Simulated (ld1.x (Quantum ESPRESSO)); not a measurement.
# Mg (Z = 12): RRKJ pseudisation with PBE, fully relativistic reference atom.

ld1.x (Quantum ESPRESSO) 7.5 input, shortened:

```
&input
   title='Mg', zed=12., rel=2, dft='PBE', iswitch=3,
   config='[Ne] 3s0.5 3p0', rel_dist='average'
 /
 &inputp
   pseudotype=2, tm=.false., lloc=-2, rcloc=1.65,
   nlcc=.true., rcore=0.95
 /
2
3S  1  0   0.50   0.00  2.00  2.00  0.0
3P  2  1   0.00   0.00  2.95  2.95  0.0
 &test
   configts(1)='3s0.5 3p0'
 /
```

Open shells are filled in proportion to 2j + 1 (rel_dist='average').

All-electron outer shells of the reference configuration (PBE, scalar-relativistic, ld1.x):

| shell | level (eV) | outermost node (bohr) | outermost maximum (bohr) |
| --- | --- | --- | --- |
| 3s | -15.01 | 0.89 | 2.26 |
| 3p | -10.24 | 0.93 | 2.73 |

(1) Estimate the cutoffs (Ry, on a coarse ladder) from which the occupation-weighted sum of valence levels, in a spherical-Bessel basis at the reference potential, stays within 10 and 1 mRy of its value at 400 Ry.

(2) What does a ghost test show?

Results:

(1) 8 Ry and 12 Ry.

(2) No extra level below or beside the all-electron valence levels (s, p1/2, p3/2, d, f tested).

Its largest configuration-test error is +9.2 meV (3s1 3p1). 1 of 6 tests not solved or not reliable. Not counted: 3s2 3p0 (pseudo-atom not self-consistent, printed error +5.3 eV).

The calculation behind this took 1.5 s of wall time on one thread (processor not recorded).
